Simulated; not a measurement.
`C[CH2][In]([F])[SH]` + `N[BH][SnH3]` → `[NH2][In]([F])[SH]` + `CC[BH][SnH3]`  (redistribution)

Gas-phase electronic energies from the program, PBE0-D4/def2-TZVP geometries. CBS: MP2 limit from def2 TZ/QZ plus the TZ coupled-cluster correction, frozen cores. DFT in def2-TZVPP. B3LYP here is the variant with VWN-RPA as its local correlation; programs differ in this. Elements past krypton have def2 core potentials. For In, Sn outer-core shells are correlated without core-valence functions, which leaves a few kJ/mol of doubt a bond. One conformer a species, not always the lowest.

(1) Is it downhill or uphill in electronic energy at CCSD(T)/CBS, and by how much? (Best estimate.)

(2) What do these levels give: r2SCAN-D4, B3LYP-D4, ωB97X-V, r2SCAN, B3LYP, MP2/def2-TZVPP? (An estimate is asked.)

Largest T1 diagnostic among the species: 0.015.

Results:

(1) The program gave: Uphill: ΔE = +29.4 kcal/mol.

(2) The program gave: r2SCAN-D4 30.2, B3LYP-D4 31.0, ωB97X-V 29.1, r2SCAN 30.2, B3LYP 31.0, MP2/def2-TZVPP 30.7 kcal/mol.

In def2-TZVPP, CCSD(T) changes the Hartree–Fock value by +2.7 kcal/mol (the triples alone add +0.5 kcal/mol) and MP2 changes it by +3.4 kcal/mol.

Wall times of runs on species here (7 to 13 atoms): PBE0-D4/def2-TZVPP single point (4 runs), 2.4 to 7 s each; PBE0-D4/def2-TZVP vibrational analysis (2 runs), 1.8 to 6.2 min each. They ran on 2 to 4 threads of AMD EPYC 7R13 or Arm Neoverse V2 (where recorded). Some hosts were shared, and the program was a development build.
